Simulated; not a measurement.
Species: Cl3+. Configuration: [Ne] 3s2 3p2 (the NIST ground configuration). Method: scalar-relativistic Kohn-Sham, SOGGA, spin-unpolarised, spherical densities, finite nucleus; Fermi nuclear charge, rms radius 3.3654 fm; computed with a radial shooting solver on a logarithmic mesh with Libxc functionals.

Radial electron density D(r) = 4 pi r^2 rho(r):

| r (bohr) | D(r) (e/bohr) |
|---|---|
| 0.006029 | 1.246 |
| 0.007604 | 1.872 |
| 0.009666 | 2.810 |
| 0.01219 | 4.088 |
| 0.0155 | 5.884 |
| 0.01954 | 8.130 |
| 0.02484 | 10.94 |
| 0.03158 | 14.04 |
| 0.03983 | 16.89 |
| 0.05063 | 19.02 |
| 0.06386 | 19.63 |
| 0.08118 | 18.44 |
| 0.1024 | 16.02 |
| 0.1301 | 13.71 |
| 0.1641 | 13.33 |
| 0.2086 | 15.43 |
| 0.2652 | 18.38 |
| 0.3345 | 19.15 |
| 0.4252 | 15.99 |
| 0.5363 | 10.38 |
| 0.6817 | 5.375 |
| 0.8597 | 3.390 |
| 1.093 | 3.406 |
| 1.378 | 3.277 |
| 1.752 | 2.152 |
| 2.228 | 0.8718 |
| 2.809 | 0.2195 |
| 3.571 | 0.02843 |
| 4.504 | 0.001884 |

D(r) has 3 maxima, at r = 0.0618, 0.314, 1.20 bohr, and minima at 0.152, 0.939 bohr, inside which lie 2.17, 10.43 electrons.

Run time: the calculation behind this took 0.06 s of wall time on one thread (processor not recorded).
